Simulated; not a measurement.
Reactions of AlFH4O4Si, SMILES `O[Si](O)(O)[O][AlH][F]`.

Isolated molecules relaxed with PBE0-D4/def2-TZVP; ΔE leaves out vibrations. CBS: MP2 limit from def2 TZ/QZ plus the TZ coupled-cluster correction, frozen cores. This one scheme is used for every species, atoms too. For atomizations the MP2-based limit and the directly extrapolated one differ by several kJ/mol either way, and by 10 to 25 for some Ge, Se and Sn compounds, so smaller differences from it don't rank the levels. No spin–orbit coupling; open shells (•) take unrestricted orbitals. Spin–orbit coupling would lower the free atoms: a little for Al, F, O, Si. Each species was taken in one conformer, which may not be the lowest.

(1) Order these by ΔE at CCSD(T)/CBS, lowest first. (Estimate.)
A. `O[Si](O)(O)[O][AlH][F]` + `BC(B)=C` → `B[C](=C)[AlH][F]` + `BO[Si](O)(O)O`
B. `O[Si](O)(O)[O][AlH][F]` → `[F][AlH]`• + `[O][Si](O)(O)O`•
C. `O[Si](O)(O)[O][AlH][F]` → Al• + F• + 4 H• + 4 O• + Si•
D. `O[Si](O)(O)[O][AlH][F]` + `F[BH][AlH2]` → `F[BH][AlH][F]` + `O[Si](O)(O)[O][AlH2]`

Largest T1 diagnostic: 0.018, for Al•.

## Answers

(1) D (-2.1 kJ/mol), A (+42.0 kJ/mol), B (+604.3 kJ/mol), C (+4681.7 kJ/mol).

Wall times of runs on species here: PBE0-D4/def2-TZVP vibrational analysis (9 runs), 4.2 s to 6 min each. They ran on 2 to 4 threads of various AMD EPYC, Arm Neoverse and Intel Xeon processors (where recorded), plus one NVIDIA H100 GPU for one of the runs. Some shared hosts and GPUs; development build.
